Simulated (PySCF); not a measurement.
What settings do to a single point of Th(NH2)4

The sound run of Th(NH2)4 (singlet) uses PySCF 2.14.0, RKS PBE0, Th Stuttgart RSC 1997 with ECP60, N def2-SVP, H def2-SVP; non-relativistic Hamiltonian with scalar-relativistic core potentials where named; density fitting; no spin-orbit coupling, grid (50, 194), threshold 1e-8 Eh and 55 cycles, at the relaxed geometry:

```xyz
13

Th    0.0001    0.0000    0.0000
N     1.2932    1.3424    1.2970
H     2.1242    1.0608    1.8170
H     1.2057    2.3517    1.4176
N    -1.2929   -1.2971    1.3424
H    -1.2058   -1.4174    2.3516
H    -2.1244   -1.8167    1.0608
N     1.2932   -1.3424   -1.2970
H     1.2057   -2.3517   -1.4176
H     2.1242   -1.0608   -1.8170
N    -1.2929    1.2971   -1.3424
H    -2.1244    1.8167   -1.0608
H    -1.2058    1.4174   -2.3516
```

There Th1 has a Mulliken charge of 0.99 e and the dipole about the centre of mass is 0.00 D. Each run below changes one thing and starts from free metal ions and neutral atoms unless it says otherwise; with 55 cycles, smearing, a level shift and second-order steps follow where DIIS fails, and their cycles count. Energy shifts count from the sound run. On f atoms grids over 110 angular points are at least (60, 302).

| change | outcome | cycles | energy shift (eV) | largest force component (eV/Å) | charge on Th1 (e) | dipole about the centre of mass (D) |
| --- | --- | --- | --- | --- | --- | --- |
| cycle limit 8 | not converged | 8 | – | – | – | – |
| charge changed by -3, spin kept, limit 97 cycles | refused | – | – | – | – | – |

**Question.** One further run converged with energy shift (eV) 1.60, largest force component (eV/Å) 3.34, charge on Th1 (e) 0.98, dipole about the centre of mass (D) 0.00. Which change was it?
A. grid (30, 86)
B. all coordinates × 0.94
C. start from a density of up to 30 smeared cycles (not counted)

**Answer.** B.

**Question.** And the other changes listed?

**Answer.** 
```
                                                       change    outcome  cycles  energy shift (eV)  largest force component (eV/Å)  charge on Th1 (e)  dipole about the centre of mass (D)
start from a density of up to 30 smeared cycles (not counted)  converged       6             0.0000                            0.02               0.99                                 0.00
                                                grid (30, 86)  converged       9             0.0307                            0.03               0.99                                 0.00
```

Forces carry noise of the integration grid, about 0.01 to 0.03 eV/Å.

Run times: 6 of the runs behind this (PySCF; inputs of 13 atoms; 1 unconverged or failed) lasted 3.2 s to 2.3 min of wall time each (median 7.5 s), on 4 threads of Arm Neoverse V2. The hosts were shared with other jobs, which can slow a run.
